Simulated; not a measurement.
Question: The mean radii <r> (bohr) of the occupied orbitals of an atom or ion are listed with their occupations. Method: scalar-relativistic Kohn-Sham, PBE, spin-polarised, spherical densities, point nucleus; computed with a radial shooting solver on a logarithmic mesh with Libxc functionals.

orbital  occ.      <r>
1s up       1  0.01431
1s down     1  0.01431
2s up       1  0.05992
2s down     1  0.05988
2p up       3  0.05533
2p down     3  0.05528
3s up       1   0.1497
3s down     1   0.1499
3p up       3   0.1514
3p down     3   0.1517
3d up       5   0.1358
3d down     1   0.1361

Name the element and its charge. Open shells, if any, are filled with parallel spins first.

Answer: Z = 89, actinium, charge +65: Ac65+ in [Ar] 3d6. The 1s radius gives Z: for a bare nucleus <r> = (2 gamma + 1)/(2Z) with gamma = sqrt(1 - (Z/c)^2), 0.01416 bohr for Z = 89, and screening makes it slightly larger (0.01431 here). The occupations add up to 24, and the charge is Z minus that.

Timing: the run behind this took 0.16 s (wall time) on one thread (processor not recorded).
